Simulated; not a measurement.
Consider the redistribution: `O=C1O[Si]1(O)F` + `C[S][GeH]` → `O=C1O[SiH]1F` + `C[S][Ge][OH]`.

Program: an electronic-structure code. Geometries: PBE0-D4/def2-TZVP. ΔE: electronic, gas phase. CBS: MP2 limit from def2 TZ/QZ plus the TZ coupled-cluster correction, frozen cores. DFT in def2-TZVPP. For Ge outer-core shells are correlated without core-valence functions, which leaves a few kJ/mol of doubt a bond. Scalar relativity is left out up to krypton. One conformer a species, not always the lowest.

Question: Is it downhill or uphill in electronic energy at CCSD(T)/CBS, and by how much? (Estimate.)

Answer: Computed: Uphill: ΔE = +39.8 kJ/mol.

Question: What do these levels give: r2SCAN-D4, ωB97M-V, HF/def2-TZVPP, MP2/def2-TZVPP, SCS-MP2/def2-QZVPP, HF/CBS(def2)? (Best estimate.)

Answer: the program gave: r2SCAN-D4 39.7, ωB97M-V 39.0, HF/def2-TZVPP 48.6, MP2/def2-TZVPP 37.2, SCS-MP2/def2-QZVPP 35.9, HF/CBS(def2) 48.8 kJ/mol.

Largest T1 diagnostic among the species: 0.017.

From PBE to PBE0 (25 % exact exchange), in def2-TZVPP and without D4, ΔE moves by +7.9 kJ/mol. In def2-TZVPP, CCSD(T) changes the Hartree–Fock value by −7.5 kJ/mol (the triples alone add −2.2 kJ/mol) and MP2 changes it by −11.4 kJ/mol.

Wall times of runs on species here (6 to 8 atoms): PBE0-D4/def2-TZVPP single point (4 runs), 1.1 to 7.5 s each; PBE0-D4/def2-TZVP vibrational analysis (3 runs), 36 to 88 s each. They ran on 2 to 4 threads of various AMD EPYC, Arm Neoverse and Intel Xeon processors. The hosts were shared, so the times are rough. The program was a development build.
